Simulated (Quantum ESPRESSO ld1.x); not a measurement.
Input file for ld1.x (Quantum ESPRESSO 7.5):

```
 &input
    zed=92.0,
    iswitch=1,
    rel=1,
    lsd=1,
    dft='PW',
    config='[Rn] 5f3 6d3',
    verbosity='high',
    prefix='ld1',
    max_out_wfc=37,
    file_charge='ld1.rho',
 /
```

Command: `OMP_NUM_THREADS=1 ld1.x < ld1.in > ld1.out`

Output:

```
     Program LD1 v.7.5 starts

     --------------------------- All-electron run ----------------------------

     scalar relativistic calculation

     atomic number is 92.00
     dft =PW   lsd =1 sic =0 latt =0  beta=0.20 tr2=1.0E-14
     Exchange-correlation= PW
                           (   1   4   0   0   0   0   0)
     mesh =2141 r(mesh) =  99.30654 a.u. xmin = -8.00 dx = 0.00800
     1 Ry =  13.60569312 eV, c = 137.03599908

     n l     nl                  e(Ry)          e(Ha)          e(eV)
     1 0     1S 1( 1.00)   -8527.519378140   -4263.759689070-116022.8117594
     2 0     2S 1( 1.00)   -1594.403844694    -797.201922347 -21692.9694250
     2 1     2P 1( 3.00)   -1324.195848821    -662.097924410 -18016.6023538
     3 0     3S 1( 1.00)    -402.438588990    -201.219294495  -5475.4559427
     3 1     3P 1( 3.00)    -327.481952280    -163.740976140  -4455.6189460
     4 0     4S 1( 1.00)    -102.392656033     -51.196328016  -1393.1230560
     4 1     4P 1( 3.00)     -77.916736226     -38.958368113  -1060.1112022
     3 2     3D 1( 5.00)    -262.587421680    -131.293710840  -3572.6838773
     5 0     5S 1( 1.00)     -22.708235604     -11.354117802   -308.9612850
     5 1     5P 1( 3.00)     -15.130023138      -7.565011569   -205.8544518
     4 2     4D 1( 5.00)     -53.350305148     -26.675152574   -725.8678799
     6 0     6S 1( 1.00)      -3.453857920      -1.726928960    -46.9921310
     5 2     5D 1( 5.00)      -7.187733543      -3.593866771    -97.7940968
     4 3     4F 1( 7.00)     -27.293985378     -13.646992689   -371.3535892
     6 1     6P 1( 3.00)      -1.645750779      -0.822875389    -22.3915801
     5 3     5F 1( 3.00)      -0.182188313      -0.091094156     -2.4787983
     6 2     6D 1( 3.00)      -0.150387276      -0.075193638     -2.0461231
     1 0     1S 2( 1.00)   -8527.519682225   -4263.759841112-116022.8158966
     2 0     2S 2( 1.00)   -1594.400963206    -797.200481603 -21692.9302204
     2 1     2P 2( 3.00)   -1324.193371539    -662.096685769 -18016.5686487
     3 0     3S 2( 1.00)    -402.419991268    -201.209995634  -5475.2029078
     3 1     3P 2( 3.00)    -327.462777196    -163.731388598  -4455.3580557
     4 0     4S 2( 1.00)    -102.377450035     -51.188725018  -1392.9161679
     4 1     4P 2( 3.00)     -77.902611171     -38.951305586  -1059.9190211
     3 2     3D 2( 5.00)    -262.571351742    -131.285675871  -3572.4652347
     5 0     5S 2( 1.00)     -22.639985749     -11.319992875   -308.0326984
     5 1     5P 2( 3.00)     -15.043391427      -7.521695713   -204.6757673
     4 2     4D 2( 5.00)     -53.334786652     -26.667393326   -725.6567400
     6 0     6S 2( 1.00)      -3.315991170      -1.657995585    -45.1163583
     5 2     5D 2( 5.00)      -7.080622934      -3.540311467    -96.3367828
     4 3     4F 2( 7.00)     -27.272857574     -13.636428787   -371.0661307
     6 1     6P 2( 3.00)      -1.507748358      -0.753874179    -20.5139615
     5 3     5F 2( 0.00)      -0.049155277      -0.024577638     -0.6687916
     6 2     6D 2( 0.00)      -0.040501687      -0.020250844     -0.5510535

     final scf error:  7.4E-16 reached in  33 iterations

     Etot =  -55930.082470 Ry,  -27965.041235 Ha, -760967.538434 eV
     Total magnetization:    6.00 Bohr mag.

     Ekin =   65848.066364 Ry,   32924.033182 Ha,  895908.583685 eV
     Encl = -141695.932626 Ry,  -70847.966313 Ha,-1927871.376092 eV
     Eh   =   20834.176371 Ry,   10417.088185 Ha,  283463.410168 eV
     Exc  =    -916.392578 Ry,    -458.196289 Ha,  -12468.156195 eV

     normalization and overlap integrals

     s(1S/1S) =  1.000000  <r> =   0.0136  <r2> =    0.0003  r(max) =   0.0081
     s(1S/2S) = -0.054185
     s(1S/3S) = -0.023680
     s(1S/4S) = -0.012034
     s(1S/5S) = -0.006047
     s(1S/6S) = -0.002710
     s(2S/2S) =  1.000000  <r> =   0.0573  <r2> =    0.0039  r(max) =   0.0481
     s(2S/3S) = -0.015602
     s(2S/4S) = -0.007536
     s(2S/5S) = -0.003742
     s(2S/6S) = -0.001672
     s(2P/2P) =  1.000000  <r> =   0.0534  <r2> =    0.0035  r(max) =   0.0413
     s(2P/3P) = -0.011749
     s(2P/4P) = -0.005410
     s(2P/5P) = -0.002569
     s(2P/6P) = -0.001017
     s(3S/3S) =  1.000000  <r> =   0.1479  <r2> =    0.0250  r(max) =   0.1362
     s(3S/4S) = -0.005599
     s(3S/5S) = -0.002670
     s(3S/6S) = -0.001183
     s(3P/3P) =  1.000000  <r> =   0.1522  <r2> =    0.0269  r(max) =   0.1395
     s(3P/4P) = -0.004593
     s(3P/5P) = -0.002095
     s(3P/6P) = -0.000823
     s(4S/4S) =  1.000000  <r> =   0.3203  <r2> =    0.1157  r(max) =   0.3055
     s(4S/5S) = -0.001954
     s(4S/6S) = -0.000843
     s(4P/4P) =  1.000000  <r> =   0.3452  <r2> =    0.1353  r(max) =   0.3257
     s(4P/5P) = -0.001567
     s(4P/6P) = -0.000601
     s(3D/3D) =  1.000000  <r> =   0.1384  <r2> =    0.0224  r(max) =   0.1142
     s(3D/4D) = -0.003378
     s(3D/5D) = -0.001360
     s(3D/6D) = -0.000312
     s(5S/5S) =  1.000000  <r> =   0.6668  <r2> =    0.4969  r(max) =   0.6327
     s(5S/6S) = -0.000558
     s(5P/5P) =  1.000000  <r> =   0.7516  <r2> =    0.6339  r(max) =   0.7020
     s(5P/6P) = -0.000390
     s(4D/4D) =  1.000000  <r> =   0.3582  <r2> =    0.1476  r(max) =   0.3283
     s(4D/5D) = -0.001136
     s(4D/6D) = -0.000256
     s(6S/6S) =  1.000000  <r> =   1.4713  <r2> =    2.4197  r(max) =   1.3421
     s(5D/5D) =  1.000000  <r> =   0.8840  <r2> =    0.8876  r(max) =   0.7979
     s(5D/6D) = -0.000159
     s(4F/4F) =  1.000000  <r> =   0.3547  <r2> =    0.1473  r(max) =   0.2843
     s(4F/5F) = -0.000525
     s(6P/6P) =  1.000000  <r> =   1.8322  <r2> =    3.7879  r(max) =   1.6132
     s(5F/5F) =  1.000000  <r> =   1.5351  <r2> =    3.0552  r(max) =   1.0642
     s(6D/6D) =  1.000000  <r> =   3.4518  <r2> =   14.4547  r(max) =   2.5048
     s(1S/1S) =  1.000000  <r> =   0.0136  <r2> =    0.0003  r(max) =   0.0081
     s(1S/2S) = -0.054186
     s(1S/3S) = -0.023680
     s(1S/4S) = -0.012033
     s(1S/5S) = -0.006056
     s(1S/6S) = -0.002711
     s(2S/2S) =  1.000000  <r> =   0.0573  <r2> =    0.0039  r(max) =   0.0481
     s(2S/3S) = -0.015602
     s(2S/4S) = -0.007536
     s(2S/5S) = -0.003748
     s(2S/6S) = -0.001673
     s(2P/2P) =  1.000000  <r> =   0.0534  <r2> =    0.0035  r(max) =   0.0413
     s(2P/3P) = -0.011750
     s(2P/4P) = -0.005410
     s(2P/5P) = -0.002575
     s(2P/6P) = -0.001017
     s(3S/3S) =  1.000000  <r> =   0.1479  <r2> =    0.0250  r(max) =   0.1362
     s(3S/4S) = -0.005599
     s(3S/5S) = -0.002674
     s(3S/6S) = -0.001183
     s(3P/3P) =  1.000000  <r> =   0.1522  <r2> =    0.0269  r(max) =   0.1395
     s(3P/4P) = -0.004593
     s(3P/5P) = -0.002099
     s(3P/6P) = -0.000823
     s(4S/4S) =  1.000000  <r> =   0.3203  <r2> =    0.1157  r(max) =   0.3055
     s(4S/5S) = -0.001956
     s(4S/6S) = -0.000843
     s(4P/4P) =  1.000000  <r> =   0.3452  <r2> =    0.1353  r(max) =   0.3257
     s(4P/5P) = -0.001571
     s(4P/6P) = -0.000601
     s(3D/3D) =  1.000000  <r> =   0.1384  <r2> =    0.0224  r(max) =   0.1142
     s(3D/4D) = -0.003378
     s(3D/5D) = -0.001365
     s(3D/6D) = -0.000272
     s(5S/5S) =  1.000000  <r> =   0.6660  <r2> =    0.4958  r(max) =   0.6327
     s(5S/6S) = -0.000559
     s(5P/5P) =  1.000000  <r> =   0.7505  <r2> =    0.6321  r(max) =   0.7020
     s(5P/6P) = -0.000390
     s(4D/4D) =  1.000000  <r> =   0.3582  <r2> =    0.1476  r(max) =   0.3283
     s(4D/5D) = -0.001139
     s(4D/6D) = -0.000223
     s(6S/6S) =  1.000000  <r> =   1.4705  <r2> =    2.4169  r(max) =   1.3421
     s(5D/5D) =  1.000000  <r> =   0.8821  <r2> =    0.8838  r(max) =   0.7979
     s(5D/6D) = -0.000139
     s(4F/4F) =  1.000000  <r> =   0.3546  <r2> =    0.1473  r(max) =   0.2843
     s(4F/5F) = -0.000526
     s(6P/6P) =  1.000000  <r> =   1.8325  <r2> =    3.7910  r(max) =   1.6132
     s(5F/5F) =  1.000000  <r> =   1.5589  <r2> =    3.2611  r(max) =   1.0642
     s(6D/6D) =  1.000000  <r> =   4.2390  <r2> =   23.6908  r(max) =   2.5656

     ------------------------ End of All-electron run ------------------------
```

Run on one thread of a shared host, so times are rough (Intel(R) Xeon(R) Processor @ 2.60GHz): 0.91 s of CPU time, 0.94 s wall, 33 iterations on 2141 mesh points.
